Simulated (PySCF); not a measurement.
Steps of a relaxation of [ReO2(CN)3]−

[ReO2(CN)3]− (doublet). PySCF 2.14.0, UKS BP86, Re def2-SVP with ECP60, O def2-SVP, C def2-SVP, N def2-SVP; non-relativistic Hamiltonian with scalar-relativistic core potentials where named; density fitting; no spin-orbit coupling. Origin of the start: released along the symmetry-breaking force. Columns: position (Å) and force (eV/Å). Energies are counted from the last step; some of the 26 steps are shown. Forces carry noise of the integration grid, about 0.01 to 0.03 eV/Å.

Run from Python with OMP_NUM_THREADS=4. Where DIIS fails, smearing, a level shift and second-order steps follow.
It took 3.1 min on 4 threads of Arm Neoverse V1, on a shared host, from the converged density of the start.

```xyz
9
step 0  E = 1.759 eV
Re    0.0213    0.0000    0.0000    -1.02    0.00    0.00
O    -0.0580    0.0000    1.7856    -0.36    0.00   -0.17
O    -0.0580    0.0000   -1.7856    -0.36    0.00    0.17
C     2.0005    0.0000    0.0000     4.79    0.00    0.00
N     3.2414    0.0000    0.0000    -4.57    0.00    0.00
C    -1.0183    1.8506    0.0000     1.98   -1.09    0.00
N    -1.6811    2.8082    0.0000    -1.21    1.41    0.00
C    -1.0183   -1.8506    0.0000     1.98    1.09    0.00
N    -1.6811   -2.8082    0.0000    -1.21   -1.41    0.00
```

```xyz
9
step 8  E = 0.370 eV
Re   -0.2685    0.0000    0.0001     0.83    0.00   -0.02
O    -1.0175    0.0000    1.5398    -0.63    0.00    1.01
O    -1.0187    0.0000   -1.5395    -0.62    0.00   -0.99
C     1.7860    0.0000    0.0000    -0.26    0.00    0.00
N     2.9640    0.0000    0.0003     0.41    0.00    0.00
C    -0.4012    2.1946   -0.0001    -0.35   -0.31    0.00
N    -0.9472    3.2446   -0.0003     0.49   -0.14    0.00
C    -0.4013   -2.1946   -0.0001    -0.35    0.31    0.00
N    -0.9472   -3.2446   -0.0003     0.49    0.14    0.00
```

```xyz
9
step 17  E = 0.007 eV
Re   -0.5318    0.0002    0.0002     0.04    0.00    0.08
O    -1.3277    0.0002    1.5449     0.02    0.00   -0.10
O    -1.3238    0.0002   -1.5437    -0.03    0.00    0.01
C     1.5367   -0.0001   -0.0001     0.07    0.00    0.00
N     2.7170   -0.0004   -0.0016     0.01    0.00    0.00
C    -0.3528    2.1359    0.0000    -0.13    0.15    0.00
N    -0.3084    3.3162    0.0001     0.07   -0.11    0.00
C    -0.3530   -2.1355    0.0000    -0.12   -0.25    0.00
N    -0.3078   -3.3167    0.0001     0.07    0.21    0.00
```

Where does the relaxation end?

It converges at step 25 in C2v:
```xyz
9
step 25  E = 0
Re   -0.5541    0.0000    0.0000
O    -1.3582    0.0000    1.5374
O    -1.3578    0.0001   -1.5376
C     1.5215   -0.0001   -0.0001
N     2.7019   -0.0001   -0.0003
C    -0.3639    2.1368    0.0001
N    -0.2387    3.3104    0.0002
C    -0.3639   -2.1368    0.0001
N    -0.2385   -3.3103    0.0002
```

How did the contacts change?


```json
{"contact": "Re1–O2 (O)", "start (Å)": "1.787", "end (Å)": "1.735"}
{"contact": "Re1–O3 (O)", "start (Å)": "1.787", "end (Å)": "1.735"}
{"contact": "Re1–C4 (CN)", "start (Å)": "1.979", "end (Å)": "2.076"}
{"contact": "Re1–C6 (CN)", "start (Å)": "2.123", "end (Å)": "2.145"}
{"contact": "Re1–C8 (CN)", "start (Å)": "2.123", "end (Å)": "2.145"}
```


Open shells may have lower solutions than the one found.
